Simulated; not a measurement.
C2H8BNSi (`CN1BC1[SiH3]`). Charge 0, multiplicity 1.

Cartesian coordinates in Å:
```
C -0.509 -0.909 1.630
N -0.715 -0.602 0.258
B -1.369 -0.349 -0.878
C 0.206 -0.302 -0.864
Si 1.161 1.299 -0.866
H 0.038 -0.104 2.133
H -1.473 -1.041 2.125
H 0.073 -1.831 1.740
H -2.427 -0.261 -1.399
H 0.743 -1.172 -1.257
H 2.324 1.292 0.070
H 1.689 1.567 -2.232
H 0.260 2.413 -0.460
```

Question: List the harmonic frequencies (cm⁻¹, unscaled) at PBE0-D4/def2-TZVP. (Best estimate.)

Answer: the program gave: 97, 110, 166, 195, 254, 340, 574, 604, 691, 741, 805, 888, 922, 942, 953, 982, 1002, 1062, 1139, 1191, 1287, 1444, 1475, 1492, 1673, 2190, 2208, 2216, 2749, 3026, 3035, 3083, 3129.

Question: Is this a minimum?

Answer: Yes, all 33 modes are real.

Question: Give the ideal-gas thermochemistry at 298.15 K and 1 bar (rigid rotor, harmonic oscillator; point group C1, symmetry number 1).

Answer: Zero-point energy 255.2 kJ/mol; H(298) − E = 276.9 kJ/mol; entropy 346.3 J/(mol·K), of which translation 164.3, rotation 110.8, vibration 71.2; G(298) − E = 173.6 kJ/mol. Modes under 100 cm⁻¹ are hindered rotations or soft bends, so the harmonic entropy is rough.

Wall-clock times of runs on this molecule (13 atoms): PBE0-D4/def2-TZVP relaxation, 19 s; PBE0-D4/def2-TZVP vibrational analysis, 2.5 min. They ran on 4 threads of Arm Neoverse V2. The hosts were shared, and the program was a development build.
